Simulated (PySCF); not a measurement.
These 6 structures share the formula C8H6FN. Method: PBE0-D3(BJ)/def2-SVP geometry optimisation, gas phase in PySCF 2.14.0. One conformer each; no zero-point energy, no entropy. No frequencies were run at this level. Point groups hold within 0.08 Å.

Problem. Order them by energy at this level, lowest first, and give relative energies in kcal/mol.
A. `Fc1ccc2ccccn12`
B. `[N:1]#[C:2][CH2:3][c:4]1[cH:5][cH:6][cH:7][c:8]([F:9])[cH:10]1` with C2–C3–C4–C5 86°
C. `Fc1cccc2cc[nH]c12` (7-fluoro-1H-indole)
D. `[N:1]#[C:2][CH2:3][c:4]1[cH:5][cH:6][cH:7][cH:8][c:9]1[F:10]` with C2–C3–C4–C5 2°
E. `[nH]1ccc2c1ccc(c2)F` (5-fluoroindole)
F. `[N:1]#[C:2][CH2:3][c:4]1[cH:5][cH:6][c:7]([F:8])[cH:9][cH:10]1` with C2–C3–C4–C5 90°

Solution. E (0.0), C (0.6), A (16.9), D (20.9), B (22.6), F (22.7).

As drawn, the lowest has an N–H bond, which the highest lacks; the highest has a C≡N group, which the lowest lacks. Neighbours under 2.5 kcal/mol apart (Fc1ccc2[nH]ccc2c1 and Fc1cccc2cc[nH]c12; N#CCc1ccccc1F and N#CCc1cccc(F)c1; N#CCc1cccc(F)c1 and N#CCc1ccc(F)cc1) can change places with a better method, another conformer or zero-point energy.

```json
{"SMILES": "Fc1ccc2[nH]ccc2c1", "E (Eh)": "-462.22571", "E rel (kcal/mol)": "0.0", "dipole (D)": "3.75", "point group": "Cs", "A, B, C (MHz)": "3530, 1021, 791.8"}
{"SMILES": "Fc1cccc2cc[nH]c12", "E (Eh)": "-462.22476", "E rel (kcal/mol)": "0.6", "dipole (D)": "1.77", "point group": "Cs", "A, B, C (MHz)": "2184, 1502, 890.1"}
{"SMILES": "Fc1ccc2ccccn12", "E (Eh)": "-462.19881", "E rel (kcal/mol)": "16.9", "dipole (D)": "1.10", "point group": "Cs", "A, B, C (MHz)": "2661, 1337, 889.9"}
{"SMILES": "N#CCc1ccccc1F", "E (Eh)": "-462.19238", "E rel (kcal/mol)": "20.9", "dipole (D)": "3.31", "point group": "–", "A, B, C (MHz)": "2332, 1024, 714.8"}
{"SMILES": "N#CCc1cccc(F)c1", "E (Eh)": "-462.18964", "E rel (kcal/mol)": "22.6", "dipole (D)": "3.68", "point group": "C1", "A, B, C (MHz)": "2613, 815.8, 690.8"}
{"SMILES": "N#CCc1ccc(F)cc1", "E (Eh)": "-462.18954", "E rel (kcal/mol)": "22.7", "dipole (D)": "3.42", "point group": "Cs", "A, B, C (MHz)": "3673, 693.7, 655.1"}
```

Problem. As an exercise, what shares would exp(−E/RT) give at 500 K from these electronic energies alone (no entropy, no degeneracies)?

Solution. RT = 0.994 kcal/mol: Fc1ccc2[nH]ccc2c1 64.6 %, Fc1cccc2cc[nH]c12 35.4 %, Fc1ccc2ccccn12 under 0.1 %, N#CCc1ccccc1F under 0.1 %, N#CCc1cccc(F)c1 under 0.1 %, N#CCc1ccc(F)cc1 under 0.1 %.

Cost: 6 timed runs behind this (PBE0-D3(BJ)/def2-SVP geometry optimisation; inputs of 16 atoms) took 67 s to 2.9 min of wall time each (median 94 s), on one thread of Intel Xeon Platinum 8559C (where recorded). Some hosts were shared with other jobs, which can slow a run.
